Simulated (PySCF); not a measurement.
Isomers of C7H15GaO, mass 184.038 u with the commonest isotopes. Theory: PySCF, PBE0-D3(BJ)/def2-SVP geometry optimisation, gas phase. One conformer each, none proved a minimum here; rigid rotors.

Question: Order these by dipole moment, largest first.
A. Ga(CO)Et3 (`C[CH2][Ga](<-[C-]#[O+])([CH2]C)[CH2]C`)
B. `[CH2:1]=[C:2]([CH3:3])[C@H:4]1[CH2:5][CH2:6][CH2:7][O+:8]1[GaH3-:9]` with C1–C2–C4–C5 -107°, C2–C4–C5–C6 89°, C4–C5–C6–C7 39°, C5–C6–C7–O8 -32°, C6–C7–O8–Ga9 176°
C. `[CH2:1]1[CH2:2][CH2:3][O+:4]([GaH2-:5][CH:6]2[CH2:7][CH2:8]2)[CH2:9]1` with C3–O4–Ga5–C6 43°, O4–Ga5–C6–C7 54°, C9–C1–C2–C3 -12°, C1–C2–C3–O4 32°, C2–C3–O4–Ga5 90°, Ga5–C6–C7–C8 108°

Answer: B (5.38 D), C (4.34 D), A (1.14 D).

Question: Order these by radius of gyration √(Σ m r²/M), largest first.
A. Ga(CO)Et3 (`C[CH2][Ga](<-[C-]#[O+])([CH2]C)[CH2]C`)
B. `[CH2:1]1[CH2:2][CH2:3][O+:4]([GaH2-:5][CH:6]2[CH2:7][CH2:8]2)[CH2:9]1` with C3–O4–Ga5–C6 43°, O4–Ga5–C6–C7 54°, C9–C1–C2–C3 -12°, C1–C2–C3–O4 32°, C2–C3–O4–Ga5 90°, Ga5–C6–C7–C8 108°
C. `[CH2:1]=[C:2]([CH3:3])[C@H:4]1[CH2:5][CH2:6][CH2:7][O+:8]1[GaH3-:9]` with C1–C2–C4–C5 -107°, C2–C4–C5–C6 89°, C4–C5–C6–C7 39°, C5–C6–C7–O8 -32°, C6–C7–O8–Ga9 176°

Answer: C (2.233 Å), B (2.168 Å), A (2.101 Å).

Question: Order these by rotational constant B, smallest first.
A. Ga(CO)Et3, `C[CH2][Ga](<-[C-]#[O+])([CH2]C)[CH2]C`
B. `[CH2:1]1[CH2:2][CH2:3][O+:4]([GaH2-:5][CH:6]2[CH2:7][CH2:8]2)[CH2:9]1` with C3–O4–Ga5–C6 43°, O4–Ga5–C6–C7 54°, C9–C1–C2–C3 -12°, C1–C2–C3–O4 32°, C2–C3–O4–Ga5 90°, Ga5–C6–C7–C8 108°
C. `[CH2:1]=[C:2]([CH3:3])[C@H:4]1[CH2:5][CH2:6][CH2:7][O+:8]1[GaH3-:9]` with C1–C2–C4–C5 -107°, C2–C4–C5–C6 89°, C4–C5–C6–C7 39°, C5–C6–C7–O8 -32°, C6–C7–O8–Ga9 176°
D. `[CH2:1]=[CH:2][CH2:3][GaH2-:4][O+:5]1[CH2:6][CH2:7][CH2:8][CH2:9]1` with C1–C2–C3–Ga4 -96°, C2–C3–Ga4–O5 -40°, C3–Ga4–O5–C6 84°, Ga4–O5–C6–C7 98°, O5–C6–C7–C8 18°, C6–C7–C8–C9 6°, C7–C8–C9–O5 -28°

Answer: B (724.2 MHz), C (759.3 MHz), D (785.8 MHz), A (896.3 MHz).

```tsv
SMILES	point group	Ia (u·Å²)	Ib (u·Å²)	Ic (u·Å²)	κ	μa (D)	μb (D)	μc (D)
C=C(C)[C@H]1CCC[O+]1[GaH3-]	C1	325.12	665.60	844.60	-0.66	4.96	2.06	0.21
C1CC[O+]([GaH2-][CH]2CC2)C1	C1	225.21	697.83	806.24	-0.88	3.70	2.27	0.07
C[CH2][Ga](<-[C-]#[O+])([CH2]C)[CH2]C	C1	472.53	563.84	588.65	-0.64	0.08	0.44	1.05
C=C[CH2][GaH2-][O+]1CCCC1	C1	291.35	643.12	812.89	-0.71	3.89	1.64	0.95
```

Run times: 4 timed runs behind this (PBE0-D3(BJ)/def2-SVP geometry optimisation; inputs of 24 atoms) took 2.8 to 14 min of wall time each, on 1 to 2 threads of various Arm Neoverse and Intel Xeon processors (where recorded). Some hosts were shared with other jobs.
